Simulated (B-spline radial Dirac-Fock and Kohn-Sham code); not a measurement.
Level of theory: ΔSCF Dirac-Fock with Breit, self-energy and vacuum polarisation, finite nucleus, configuration average; a radial B-spline solver. Free neutral atoms up to Cf, the lines Kα1, Kβ1, Lα1, Lβ1, Lβ2, Lγ1, Lℓ and Mα1 where both subshells are closed (so no Lα of most 3d metals and no Mα of most lanthanides); Na, Y were not searched.

**Question.** Te Kα1 is computed at 27470.2 eV. Which of the searched lines of other elements lie within 205 eV and could overlap it in an energy-dispersive spectrum?

**Answer.** In Kβ1 at 27271.9 eV (-198).

**Question.** Rb Kβ1 is computed at 14957.4 eV. Which of the searched lines of other elements lie within 130 eV and could overlap it in an energy-dispersive spectrum?

**Answer.** Cm Lα1 at 14957.7 eV (0); Ra Lβ2 at 14836.4 eV (-121).

**Question.** Tm Lβ1 is computed at 8104.0 eV. Which of the searched lines of other elements lie within 89 eV and could overlap it in an energy-dispersive spectrum?

**Answer.** Tb Lγ1 at 8091.8 eV (-12); Ta Lα1 at 8145.7 eV (+42); Cu Kα1 at 8047.2 eV (-57); Ir Lℓ at 8035.9 eV (-68); Er Lβ2 at 8180.9 eV (+77).

**Question.** La Lβ1 is computed at 5041.7 eV. Which of the searched lines of other elements lie within 70 eV and could overlap it in an energy-dispersive spectrum?

**Answer.** Xe Lγ1 at 5039.1 eV (-3); Pr Lα1 at 5033.6 eV (-8); Sm Lℓ at 4987.6 eV (-54).

**Question.** Lu Lβ1 is computed at 8709.0 eV. Which of the searched lines of other elements lie within 92 eV and could overlap it in an energy-dispersive spectrum?

**Answer.** Hg Lℓ at 8713.7 eV (+5); Ho Lγ1 at 8742.3 eV (+33); Yb Lβ2 at 8752.7 eV (+44); Re Lα1 at 8652.0 eV (-57); Zn Kα1 at 8638.1 eV (-71).
